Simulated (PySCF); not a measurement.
Al(F)(Me)2(OH2) (C2H8AlFO), SMILES O.[CH3][Al]([CH3])[F] (of its parts, which are bonded in the computed structure), neutral, multiplicity 1. Atoms are numbered in the order given.

```xyz
13

Al     0.1851     0.1825     0.0494
F      1.0847    -0.6797    -1.1244
C      0.8715     0.0807     1.8772
H      1.2113    -0.9377     2.1327
H      0.1161     0.3770     2.6260
H      1.7372     0.7521     2.0167
C     -0.8356     1.7108    -0.6474
H     -1.6799     1.9945     0.0070
H     -1.2422     1.5313    -1.6590
H     -0.1958     2.6077    -0.7264
O     -1.1978    -1.3068    -0.1217
H     -2.0250    -1.0264    -0.5433
H     -0.7225    -1.8477    -0.7806
```

The structure is a stationary point at B3LYP-D3(BJ)/def2-SVP. The structure was generated by enumeration; whether it is a known compound was not checked.

Computed with TDA-B3LYP/def2-SVPD (PySCF).

Vertical excitations. Isolated molecule, no solvent.

```csv
state,energy (eV),λ (nm),f,main pairs
S1,5.38,230,0.026,HOMO→LUMO 99 %
S2,6.64,187,0.089,HOMO→LUMO+1 98 %
S3,6.80,182,0.062,HOMO−1→LUMO 96 %
S4,7.24,171,0.007,HOMO→LUMO+2 90 %
S5,7.42,167,0.005,HOMO→LUMO+3 85 %
S6,7.87,157,0.014,HOMO→LUMO+4 86 %
S7,8.12,153,0.018,HOMO−1→LUMO+1 80 %
S8,8.14,152,0.005,HOMO−2→LUMO 87 %
S9,8.26,150,0.028,"HOMO−3→LUMO 60 %, HOMO→LUMO+5 13 %, HOMO−4→LUMO 12 %"
S10,8.27,150,0.023,"HOMO→LUMO+5 66 %, HOMO−3→LUMO 13 %"
T1,5.26,235,0,HOMO→LUMO 99 %
T2,6.41,193,0,HOMO→LUMO+1 94 %
T3,6.65,187,0,HOMO−1→LUMO 93 %
T4,7.14,174,0,HOMO→LUMO+2 82 %
```
Triplets are in the Tamm–Dancoff approximation.
